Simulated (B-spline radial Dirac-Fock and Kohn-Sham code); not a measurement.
Binding energies of Ac²²⁺

System: actinium as Ac²²⁺, configuration [Kr] 4d10 4f14 5s2 5p5; nuclear rms radius 5.6697 fm (A = 227).

The computed values come from a radial atomic solver: relaxed Dirac-Fock hole states (ΔSCF) with Breit and QED corrections and a finite nucleus. The model has no electron correlation. Energies are counted from the vacuum level. Subshells whose hole state is unreliable or did not converge are left out.

All terms are in eV, carry their sign (relaxation lowers the binding energy) and add up to the binding energy; ⟨r⟩ is the mean radius of the orbital in the initial state.

```
subshell  −ε (Koopmans)  relaxation    Breit  self-energy  vacuum polarisation  binding energy  ⟨r⟩ (bohr)
      1s       108038.0      -89.47  -427.92      -298.77                71.17        107293.0       0.014
      2s        20527.4      -49.23   -52.27       -47.75                10.90         20389.1       0.059
   2p1/2        19763.3      -54.69   -86.25        -3.41                 1.11         19620.1       0.048
   2p3/2        16508.4      -49.33   -47.32        -4.28                -0.34         16407.1       0.058
      3s         5576.2      -23.64   -10.34       -11.22                 2.53          5533.5       0.154
   3p1/2         5231.0      -25.07   -17.38        -1.08                 0.28          5187.8       0.145
   3p3/2         4478.4      -22.21    -8.93        -1.12                -0.10          4446.0       0.163
   3d3/2         3929.9      -25.61    -7.75         0.74                -0.12          3897.2       0.141
   3d5/2         3775.8      -24.66    -5.14         0.34                -0.11          3746.2       0.146
      4s         1796.2       -6.52    -2.49        -2.96                 0.67          1784.9       0.336
   4p1/2         1640.7       -6.63    -4.18        -0.23                 0.07          1629.7       0.335
   4d3/2         1193.1       -5.63    -1.42         0.22                -0.04          1186.2       0.367
   4d5/2         1156.0       -5.25    -0.80         0.12                -0.03          1150.1       0.377
   4f5/2          828.7       -5.88    -0.16         0.18                -0.03           822.9       0.366
   4f7/2          819.4       -5.67     0.11         0.15                -0.03               ?       0.371
      5s          740.8       -0.71    -0.70        -0.81                 0.19           738.8       0.679
      5p          639.4       -0.60    -0.71        -0.05                 0.00           638.1       0.754
```

Problem. Which binding energy belongs in the row of 4f7/2?

Solution. 814.0 eV, the sum of the terms in that row (to rounding).

For the deepest level, K (1s), the Breit terms make up -0.399 % of the binding energy, QED -0.212 % and orbital relaxation -0.083 %.

Spin-orbit splittings: 2p 3213.0 eV, 3p 741.8 eV, 3d 151.0 eV, 4d 36.15 eV, 4f 8.90 eV.

Going to the tabulated ground configuration of the next ion removes an electron from O2,3 (5p), computed at 638.1 eV. NIST lists 640 ± 30 eV as the ionisation energy of this species (theoretical), +1.95 eV from the computed value, within the stated uncertainty.
